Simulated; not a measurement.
Computed with an electronic-structure code on PBE0-D4/def2-TZVP structures; ΔE is electronic, products minus reactants. CCSD(T)/CBS adds triple-zeta CCSD(T) − MP2 to the extrapolated MP2 energy (def2 sets, frozen cores). This one scheme is used for every species. DFT in def2-TZVPP. One conformer a species, not always the lowest.

Reaction (ligand exchange at the Si–C bond): `N[Si](O)(O)C=O` + NH₃ → `N[Si](N)(O)O` + `C=O`

`N[Si](O)(O)C=O`:

Z-matrix (Å, degrees):
```
Si
O 1 1.636
O 1 1.645 2 103.9
N 1 1.687 2 114.8 3 126.4
C 1 1.916 2 110.0 3 -118.2
H 2 0.959 1 116.4 3 9.2
H 3 0.958 1 116.5 2 161.4
H 4 1.005 1 125.1 2 -43.9
H 4 1.008 1 117.7 2 112.7
O 5 1.210 1 121.5 2 -122.8
H 5 1.117 1 119.8 2 57.3
```

NH₃:

Z-matrix (Å, degrees):
```
N
H 1 1.013
H 1 1.013 2 107.1
H 1 1.013 2 107.1 3 -114.5
```

`N[Si](N)(O)O`:

```xyz
11

N    -0.063    1.593   -0.252
Si   -0.130   -0.094   -0.058
N     1.258   -0.706    0.702
O    -0.182   -0.990   -1.439
O    -1.531   -0.276    0.790
H     0.568    2.039   -0.893
H    -0.861    2.163   -0.028
H     1.729   -1.528    0.367
H     1.802   -0.168    1.352
H    -1.022   -0.989   -1.901
H    -1.567   -1.044    1.360
```

`C=O`:

Cartesian coordinates in Å:
```
C -0.003 -0.002 -0.003
O 0.787 0.381 0.808
H -0.025 0.399 -1.037
H -0.758 -0.779 0.232
```

| species | PBE-D4 energy (Eh) |
| --- | --- |
| `N[Si](O)(O)C=O` | -610.81694 |
| NH₃ | -56.51101 |
| `N[Si](N)(O)O` | -552.93317 |
| `C=O` | -114.42064 |

Problem. Work out ΔE.

Solution. ΔE = (-552.93317) + (-114.42064) − (-610.81694) − (-56.51101) = -0.02586 Eh = -67.9 kJ/mol. CCSD(T)/CBS gives -80.3 kJ/mol.

Problem. What do rigid-rotor, harmonic-oscillator terms from PBE0-D4/def2-TZVP frequencies (298.15 K, 1 bar) make of the CCSD(T)/CBS value? (Best estimate.)

Solution. The calculation gave: ΔZPE = -0.7 kJ/mol, ΔH = -81.8 kJ/mol, ΔS = 12 J/(mol·K), ΔG = -85.4 kJ/mol.

Largest T1 diagnostic among the species: 0.015.

In def2-TZVPP, CCSD(T) changes the Hartree–Fock value by +13.2 kJ/mol (the triples alone add +2.8 kJ/mol) and MP2 changes it by +9.5 kJ/mol. From BLYP to BHLYP (50 % exact exchange), in def2-TZVPP and without D4, ΔE moves by −14.8 kJ/mol. Leaving LDA and LC-ωPBE aside and taking each functional with its dispersion term where it has one, the values, not all of them listed here, spread over 17.5 kJ/mol, from BHLYP-D4 to PBE-D4. LDA lies −4.5 kJ/mol from PBE without D4.

Wall-clock times of runs on species here (4 to 11 atoms): PBE0-D4/def2-TZVPP single point (4 runs), 0.35 to 3.7 s each; PBE-D4/def2-TZVPP single point (4 runs), 0.4 to 3.5 s each; LC-wPBE/def2-TZVPP single point (2 runs), 0.75 to 2.7 s each; PBE0-D4/def2-TZVP relaxation (4 runs), 2.4 to 49 s each; CCSD(T)/def2-TZVPP single point (4 runs), 1 s to 4.4 min each; PBE0-D4/def2-TZVP vibrational analysis (4 runs), 4 s to 3.9 min each. They ran on 2 to 4 threads of AMD EPYC 7R13 or virtual AMD Turin (where recorded). Some hosts were shared with other jobs. The program was a development build.
